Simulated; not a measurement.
Reactions of `COC(C)=O`.

Program: an electronic-structure code. Geometries: PBE0-D4/def2-TZVP. ΔE: electronic, gas phase. CCSD(T)/CBS adds triple-zeta CCSD(T) − MP2 to the extrapolated MP2 energy (def2 sets, frozen cores). This one scheme is used for every species. Open shells (•) are unrestricted, without spin–orbit coupling. For Br, Ga, Ge, Se outer-core shells are correlated without core-valence functions, which leaves a few kJ/mol of doubt a bond. Scalar relativity is left out up to krypton. Each species was taken in one conformer, which may not be the lowest. Close contacts that the SMILES don't draw, and that count in the energies: Ge···O 2.15 Å in `CC(=O)[O][Ge]([F])([F])[F]`.

```
                                                                   reaction  CCSD(T)/CBS(def2) (kJ/mol)
                   `COC(C)=O` + `[F][AlH][SeH]` → `C[Se][AlH][F]` + `COC=O`                          41
                           `COC(C)=O` + `CC(=O)O` → `CC(=O)OC(C)=O` + CH₃OH                           ?
                                            `COC(C)=O` + H₂ → `COC=O` + CH₄                         -39
                                        `COC(C)=O` + H₂O → `COC(=O)O` + CH₄                         -13
`COC(C)=O` + `[OH][Ge]([F])([F])[F]` → `CC(=O)[O][Ge]([F])([F])[F]` + CH₃OH                           ?
                               `COC(C)=O` + `[OH]`• → `[CH2]OC(C)=O`• + H₂O                         -78
        `COC(C)=O` + `O[SiH2]O[SiH](O)O` → `CO[SiH](O)O[SiH2]O` + `CC(=O)O`                          13
         `COC(C)=O` + `[OH][Ga]([OH])[Br]` → `C[O][Ga]([OH])[Br]` + `COC=O`                           ?
                   `COC(C)=O` + `[SH][Zn][SH]` → `C[S][Zn][SH]` + `CC(=O)O`                         -17
```

(1) Fill in the missing values. (Best estimate.)

Largest T1 diagnostic: 0.017, for `[CH2]OC(C)=O`•.

Answers

(1) The program gave: `COC(C)=O` + `CC(=O)O` → `CC(=O)OC(C)=O` + CH₃OH: +67.7 kJ/mol; `COC(C)=O` + `[OH][Ge]([F])([F])[F]` → `CC(=O)[O][Ge]([F])([F])[F]` + CH₃OH: +22.5 kJ/mol; `COC(C)=O` + `[OH][Ga]([OH])[Br]` → `C[O][Ga]([OH])[Br]` + `COC=O`: +89.0 kJ/mol.

Wall-clock times of runs on species here (2 to 15 atoms): PBE0-D4/def2-TZVP relaxation (21 runs), 0.15 s to 4.3 min each on 2 to 4 threads, plus one NVIDIA H100 GPU for 5 of the runs; PBE0-D4/def2-TZVP vibrational analysis (19 runs), 0.15 s to 9.2 min each on 2 to 4 threads, plus one NVIDIA H100 GPU for 3 of the runs. They ran on various AMD EPYC and Arm Neoverse processors (where recorded). Some hosts and some GPUs were shared, and the program was a development build.
